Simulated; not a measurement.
Yb I, configuration [Xe] 4f14 6s2. Calculated with a radial shooting solver on a logarithmic mesh with Libxc functionals: scalar-relativistic Kohn-Sham, LDA (Slater exchange, Perdew-Wang correlation), spin-polarised, spherical densities, finite nucleus; Fermi nuclear charge, rms radius 5.3108 fm.

Normalised radial functions P(r) = r R(r), r in bohr:

r              5s       6s      4f
0.001141   0.0585   0.0160  0.0000
0.001829   0.0831   0.0228  0.0000
0.002908   0.1133   0.0311  0.0000
0.004625   0.1457   0.0399  0.0000
0.007356   0.1687   0.0462  0.0000
0.01179    0.1568   0.0430  0.0001
0.01876    0.0744   0.0204  0.0005
0.02983   -0.0929  -0.0255  0.0028
0.04782   -0.2566  -0.0703  0.0136
0.07606   -0.1670  -0.0456  0.0562
0.121      0.2410   0.0663  0.1918
0.1924     0.3147   0.0851  0.5023
0.3084    -0.3831  -0.1067  0.9404
0.4906    -0.3617  -0.0887  1.1477
0.7802     0.7388   0.2100  0.9313
1.251      1.0007   0.1406  0.5347
1.989      0.3926  -0.3174  0.2372
3.164      0.0497  -0.5669  0.0844
5.032      0.0014  -0.3909  0.0235
8.067      0.0000  -0.1072  0.0039
12.83      0.0000  -0.0090  0.0003

5s: eigenvalue -55.086 eV, 4 radial nodes at r = 0.0236, 0.0940, 0.245, 0.579 bohr, <r> = 1.21 bohr, 90 % of the charge inside 1.75 bohr. 6s: eigenvalue -4.079 eV, 5 radial nodes at r = 0.0236, 0.0939, 0.244, 0.566, 1.46 bohr, <r> = 3.87 bohr, 90 % of the charge inside 5.79 bohr. 4f: eigenvalue -3.250 eV, 0 radial nodes, <r> = 0.791 bohr, 90 % of the charge inside 1.39 bohr.

The run behind this took 0.51 s (wall time) on one thread (processor not recorded).
